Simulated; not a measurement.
The numbers below are computed, except where a source is named.
Neutral darmstadtium inside a hard spherical wall (all orbitals vanish at R), configuration held at [Rn] 5f14 6d9 7s1 and not refilled when levels cross. Level of theory: scalar-relativistic Kohn-Sham, PBE, spin-unpolarised, spherical densities, point nucleus (a radial shooting solver on a logarithmic mesh with Libxc functionals). Eigenvalues in eV, with the zero of energy where the potential of the charges vanishes at infinity; a dash marks a level that is unbound or too diffuse for the functional's potential to be trusted. A positive occupied level is held by the wall or, in an anion where self-interaction has pushed it up, behind a barrier. The pressure on the wall is -dE/dV.

R (bohr)  E (hartree)  kinetic (hartree)    e(5f)    e(6p)   e(7s)   e(6d)  e(7p, empty)  e(7d, empty)  pressure (GPa)
free      -44801.6696          59344.671  -55.598  -52.625  -8.102  -5.681             -             -               0
20        -44801.6696          59344.672  -55.598  -52.625  -8.102  -5.681             -             -        < 0.0001
15        -44801.6696          59344.672  -55.598  -52.625  -8.102  -5.681        -0.841         1.471        < 0.0001
12        -44801.6696          59344.672  -55.597  -52.624  -8.101  -5.681        -0.800         2.140        0.000111
8         -44801.6683          59344.685  -55.513  -52.542  -8.036  -5.607        -0.280         5.027          0.0656
6         -44801.6480          59344.842  -54.817  -51.875  -7.469  -5.017         1.487        10.516            2.01
5         -44801.5766          59345.292  -53.312  -50.460  -6.133  -3.751         4.441        17.459            12.9
4         -44801.2373          59347.071  -48.939  -46.478  -1.656   0.011        12.784        33.466             101
3.5       -44800.6877          59349.639  -44.208  -42.316   4.069   4.308        22.617        49.848             317
2.5       -44795.3336          59372.600  -20.233  -21.646  44.614  29.822        84.928        136.87            4990
2         -44781.6507          59428.575   13.167   10.615  122.68  73.589        190.64        267.06           29500

Run times: 11 timed runs behind this took 0.33 to 0.38 s of wall time each (median 0.36 s), on one thread (processor not recorded).
